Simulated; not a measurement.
The manganese ion Mn+, 24 electrons, occupied as [Ar] 3d5 4s1 (the NIST ground configuration).

Calculated with a radial shooting solver on a logarithmic mesh with Libxc functionals: scalar-relativistic Kohn-Sham, PBE, spin-unpolarised, spherical densities, finite nucleus; Fermi nuclear charge, rms radius 3.7057 fm.

Energy parts (eV):
total: -31510.325
kinetic: 31858.364
electron-nucleus: -75027.849
Hartree: 13067.142
exchange-correlation: -1407.983

Orbitals (lengths in bohr, moments of r in powers of bohr):
orbital  occ.  eigenvalue (eV)      <r>       <r^4>
1s          2        -6437.806  0.06090  0.00006401
2s          2        -752.0566   0.2794     0.01488
2p          6        -638.3164   0.2471     0.01150
3s          2         -94.1030   0.8519       1.141
3p          6         -62.8302   0.9046       1.642
3d          5         -14.9080    1.187       9.308
4s          1         -11.8779    2.808       130.4

The highest occupied level is 4s at -11.878 eV. The electron density at the nucleus is 1.326e+04 e/bohr^3 (large components only). The density falls to 0.001 e/bohr^3 at r = 3.95 bohr. Summed over all electrons, <r^2> = 26.43 bohr^2, which gives a Langevin (diamagnetic) susceptibility term of -20.9 x 10^-6 cm^3/mol. For comparison, the ionisation energy in NIST's Atomic Spectra Database is 15.640 eV (measured). In exact Kohn-Sham theory the highest level is minus the ionisation energy, but local and semilocal functionals leave it too shallow, through self-interaction and a potential that decays too fast; potentials with the right tail come closer.

Beside tabulated values, note that spin-unpolarised runs miss the spin-polarisation part of the exchange energy of open shells.

Run time: the calculation behind this took 0.08 s of wall time on one thread (processor not recorded).
